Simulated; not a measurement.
Values are calculated unless marked as measured or tabulated.
Ir4+, 73 electrons, occupied as [Kr] 4d10 4f14 5s2 5p5 5d5 5f1 (not the ground configuration).

Level of theory: scalar-relativistic Kohn-Sham, RPBE, spin-polarised, spherical densities, finite nucleus; open shells are filled with parallel spins first (spin-orbit coupling, left out, can overturn this in heavy ions); Fermi nuclear charge, rms radius 5.4032 fm (a radial shooting solver on a logarithmic mesh with Libxc functionals).

Energy parts (Ry):
part                       energy
total                 -35636.2025
kinetic                39603.0797
electron-nucleus      -88116.6904
Hartree                13567.1983
exchange-correlation    -689.7901

Orbitals (lengths in bohr, moments of r in powers of bohr):
orbital  occ.  eigenvalue (Ry)   <1/r>
1s up       1        -5597.711   92.16
1s down     1        -5597.703   92.16
2s up       1        -982.7728   21.59
2s down     1        -982.7374   21.59
2p up       3        -854.5246   19.36
2p down     3        -854.4921   19.36
3s up       1        -233.0448   8.003
3s down     1        -233.0277   8.003
3p up       3        -195.5258   7.338
3p down     3        -195.5063   7.338
3d up       5        -154.1872   6.918
3d down     5        -154.1581   6.918
4s up       1        -52.99160   3.418
4s down     1        -52.95135   3.417
4p up       3        -40.68104   3.095
4p down     3        -40.64298   3.094
4d up       5        -25.54800   2.766
4d down     5        -25.50289   2.768
4f up       7         -8.72485   2.318
4f down     7         -8.65097   2.330
5s up       1        -11.33253   1.388
5s down     1        -11.00840   1.406
5p up       3         -8.09018   1.193
5p down     2         -7.70052   1.208
5d up       5         -4.28324  0.9058
5d down     0         -3.86171  0.9000
5f up       1         -1.54695  0.4452
6s up       0         -3.41443  0.5966
6s down     0         -3.14404  0.5810
6p up       0         -2.59709  0.5005
6d up       0         -1.66466  0.3687
6f up       0         -0.91010  0.2495

The highest occupied level is 5f up at -21.047 eV. The configuration is held as typed, so some empty levels lie below it. The density falls to 0.001 e/bohr^3 at r = 3.86 bohr. Spin moment in Bohr magnetons: 7.

Timing: the run behind this took 0.44 s of wall time on one thread (processor not recorded).
